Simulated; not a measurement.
Consider the formal hydrolysis of the Si–O bond: `CO[Si](F)(Cl)Cl` + H₂O → `O[Si](F)(Cl)Cl` + CH₃OH.

Computed with an electronic-structure code on PBE0-D4/def2-TZVP structures; ΔE is electronic, products minus reactants. CBS: MP2 limit from def2 TZ/QZ plus the TZ coupled-cluster correction, frozen cores. This one scheme is used for every species. DFT in def2-TZVPP. One conformer a species, not always the lowest.

`CO[Si](F)(Cl)Cl`:

```xyz
9

C     0.952   -0.768    0.747
O     0.633    0.407    0.021
Si   -0.751    0.726   -0.726
F    -0.984   -0.263   -1.937
Cl   -0.656    2.605   -1.440
Cl   -2.336    0.498    0.517
H     1.929   -0.616    1.204
H     0.998   -1.634    0.082
H     0.215   -0.954    1.532
```

H₂O:

```xyz
3

O    -0.275    0.256    0.102
H    -0.272   -0.690    0.260
H     0.546    0.434   -0.362
```

`O[Si](F)(Cl)Cl`:

Cartesian coordinates in Å:
```
O 1.103 -0.671 0.303
Si -0.143 0.265 -0.112
F -0.376 0.244 -1.673
Cl -1.869 -0.365 0.742
Cl 0.298 2.150 0.436
H 0.987 -1.623 0.304
```

CH₃OH:

Z-matrix (Å, degrees):
```
C
O 1 1.409
H 1 1.097 2 112.4
H 1 1.090 2 107.0 3 -118.5
H 1 1.097 2 112.4 3 123.0
H 2 0.959 1 108.5 3 -61.6
```

| level | ΔE (kJ/mol) | difference from CCSD(T)/CBS |
| --- | --- | --- |
| r2SCAN-D4 | 3.0 | -4.7 |
| r2SCANh-D4 | 3.2 | -4.5 |
| CAM-B3LYP-D4 | 5.1 | -2.6 |
| PBE0 | -0.1 | -7.8 |
| r2SCANh | 1.7 | -6.0 |
| MP2/def2-SVP | 5.0 | -2.7 |
| MP2/def2-TZVPP | 7.1 | -0.6 |
| SCS-MP2/def2-TZVPP | 5.7 | -2.0 |
| CCSD(T)/def2-TZVPP | 5.9 | -1.8 |
| HF/def2-QZVPP | 1.1 | -6.6 |
| CCSD(T)/CBS | 7.7 | 0 |

Largest T1 diagnostic among the species: 0.010.

The D4 term adds +6.5 kJ/mol with B3LYP and +3.8 kJ/mol with PBE0; it sums over pairs of atoms, weighted by their polarisabilities, and B3LYP, whose exchange is more repulsive, gets the larger term. Leaving LDA and LC-ωPBE aside and taking each functional with its dispersion term where it has one, the values, not all of them listed here, spread over 4.2 kJ/mol, from B97M-V to BLYP-D4. In def2-TZVPP, CCSD(T) changes the Hartree–Fock value by +5.4 kJ/mol (the triples alone add +0.9 kJ/mol) and MP2 changes it by +6.6 kJ/mol.

B3LYP here is the variant with VWN-RPA as its local correlation; programs differ in this.

CCSD(T)/CBS has its own doubt, a few kJ/mol and more with outer-core shells, so smaller differences from it don't rank the levels.

Wall times of runs on species here (3 to 9 atoms): BLYP-D4/def2-TZVPP single point (4 runs), 0.2 to 2.6 s each; CCSD(T)/def2-SVP single point (4 runs), 0.15 to 3.4 s each; B3LYP-D4/def2-TZVPP single point (4 runs), 0.25 to 6 s each; B97M-V/def2-TZVPP single point (4 runs), 0.55 to 9 s each; CCSD(T)/def2-TZVPP single point (4 runs), 0.3 s to 1.7 min each; PBE0-D4/def2-TZVP vibrational analysis (4 runs), 0.8 s to 1.9 min each. They ran on 2 to 4 threads (processor not recorded). The program was a development build.
